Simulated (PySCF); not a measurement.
# Does the structure fit the spectrum?

A compound C$_{5}$H$_{4}$FN gives the data below (simulated from a calculation) and was assigned the structure `Fc1ccccn1`.

¹³C{¹H} NMR (computed): δ 166.3 (C, d, J = 328.3 Hz), 150.7 (CH), 144.2 (CH, d, J = 18.8 Hz), 129.1 (CH), 127.1 (CH, d, J = 15.0 Hz).

¹H NMR (400 MHz, computed): δ 8.70 (dd, J = 3.0, 1.0 Hz, 1H), 8.60 (ddt, J = 5.2, 1.8, 1.1 Hz, 1H), 7.38 (m, 1H), 7.24 (ddd, J = 9.3, 5.2, 4.4 Hz, 1H).

[PySCF 2.14.0 with density-fitted response routines: shielding tensors at PBE0/pcSseg-1 (GIAO); B3LYP/pcJ-1 coupling constants (spin–dipole term only in couplings to heteroatoms); geometry from PBE0-D3(BJ)/def2-SVP; no solvent; one conformer; relativity neglected]

Shifts are taken against calculated references (same method and geometry level): ¹H (31.27 ppm), ¹³C (184.41 ppm) vs TMS.

(1) Compare with the shifts computed for the proposed structure, pairing carbons in order of shift.

(2) Which isomer fits?

## Answers

(1) Mapped SMILES: `[F:1][c:2]1[cH:3][cH:4][cH:5][cH:6][n:7]1`. Hydrogens are named by the atom that carries them.

```tsv
atom	computed for proposal	given list	difference
C2	170.5	166.3	+4.2
C6	154.6	150.7	+3.9
C4	145.8	144.2	+1.6
C5	125.3	129.1	-3.8
C3	114.0	127.1	-13.1
```

The rms difference is 6.6 ppm and the largest -13.1 ppm at C3 (aromatic CH). The proposal doesn't fit.

(2) 3-Fluoropyridine (SMILES C1=CC=C(F)C=N1).

- Carbon types of the structure: 1 × C, 4 × CH, which accounts for all hydrogens.
- δC 166.3: aromatic carbon bearing fluorine; σ withdrawal by the attached heteroatom moves it downfield of the ring CH carbons.
- δC 150.7, 144.2: aromatic CH next to a ring nitrogen; the adjacent pyridine-type nitrogen withdraws density from it.
- δC 129.1, 127.1: aromatic CH; the aromatic region.
- δH 8.70, 8.60: hydrogen on an aromatic CH next to a ring nitrogen; ring current plus the neighbouring ring nitrogen.
- The protons at 7.24 and 8.60 share a coupling of 5.2 Hz (vicinal, an ortho-type coupling).

The data come from this structure; uniqueness wasn't tested.

C–F couplings over four or more bonds (about 3 Hz to the para carbon of a fluoroarene) are left out. Common functionals overestimate the size of one-bond C–F couplings by tens of Hz; these are unscaled. Splittings below 1 Hz are ignored in the labels, and close J values are merged. Unscaled 3J(H,H) at this level run about 9 % above measured values. Shifts are as computed. Against solution values, carbons near 30 ppm lie about +2 ppm off and those near 130 ppm about +4 ppm. Of 246 compounds with measured shifts, 49 miss one by over three times the rms of a fit or turn the order of signals round; such compounds aren't used in these exercises.

Wall times with 11 atoms in the input: PBE0/pcSseg-1 NMR shielding (2 runs), 14 to 27 s each; B3LYP/pcJ-1 indirect spin-spin coupling, 32 s. They ran on one thread of Intel Xeon at 2.3 GHz (where recorded). Each time covers all that its run computed. Some hosts were shared with other jobs.
